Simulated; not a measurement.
`Cl[SiH2]B1CN1` + HBr → `BrB1CN1` + `[SiH3]Cl` at 500 K and 1 bar (cleavage of the B–Si bond).

Computed with an electronic-structure code on PBE0-D4/def2-TZVP structures; ΔE is electronic, products minus reactants. CCSD(T)/CBS is the MP2 limit (def2-TZVPP, def2-QZVPP) plus CCSD(T) − MP2 in def2-TZVPP, frozen cores. This one scheme is used for every species. For Br outer-core shells are correlated without core-valence functions, which leaves a few kJ/mol of doubt a bond. Scalar relativity is left out up to krypton. One conformer a species, not always the lowest.

| species | CCSD(T)/CBS energy (Eh) | H − E (kJ/mol) | S (J/(mol·K)) |
| --- | --- | --- | --- |
| `Cl[SiH2]B1CN1` | -869.43207 | 216.4 | 419.9 |
| HBr | -2573.91920 | 30.5 | 213.7 |
| `BrB1CN1` | -2692.68185 | 153.6 | 346.0 |
| `[SiH3]Cl` | -750.69636 | 92.3 | 281.7 |

H − E and S are ideal-gas, rigid-rotor, harmonic terms from PBE0-D4/def2-TZVP, for one conformer and one mirror image of each species. 1 Eh = 2625.50 kJ/mol, R = 8.31446 J/(mol·K).

By hand: ΔE, ΔH, ΔS and ΔG.

ΔE = (-2692.68185) + (-750.69636) − (-869.43207) − (-2573.91920) = -0.02694 Eh = -70.7 kJ/mol. Δ(H − E) = 153.6 + 92.3 − 216.4 − 30.5 = -1.0, so ΔH = -71.7 kJ/mol. ΔS = 346.0 + 281.7 − 419.9 − 213.7 = -5.9 J/(mol·K). ΔG = -71.7 − 500 × (-5.9)/1000 = -68.8 kJ/mol.

By hand: the equilibrium constant, and the temperature at which ΔG would vanish if ΔH and ΔS stayed fixed.

log₁₀ K = −ΔG/(RT ln 10) = 7.2. ΔG = 0 at ΔH/ΔS = 12153 K, far beyond where these terms or the molecules hold.

The number of gas molecules stays the same, so ΔS is small and ΔH decides. A doubt of 5 kJ/mol in ΔE shifts log₁₀ K by 0.5 here. Other conformers and mirror images would add mixing entropy, several J/(mol·K) or more a flexible species. Modes under 60 cm⁻¹, often nearly free rotors, make the harmonic entropy too high. These are equilibria of isolated gas molecules and say nothing of rates. Largest T1 diagnostic: 0.013 (customary marks: 0.02 for closed shells, 0.045 for open ones).

Wall times of runs on species here (2 to 10 atoms): PBE0-D4/def2-TZVPP single point (4 runs), 0.5 to 3.1 s each on 2 to 4 threads; CCSD(T)/def2-QZVPP single point (2 runs), 6.5 to 24 s each on 2 threads; MP2/def2-QZVPP single point (2 runs), 16 to 20 s each on 2 to 4 threads; PBE0-D4/def2-TZVP vibrational analysis (4 runs), 3.5 s to 2.3 min each on 2 to 4 threads. They ran on various AMD EPYC and Arm Neoverse processors (where recorded). Some hosts were shared with other jobs. The program was a development build.
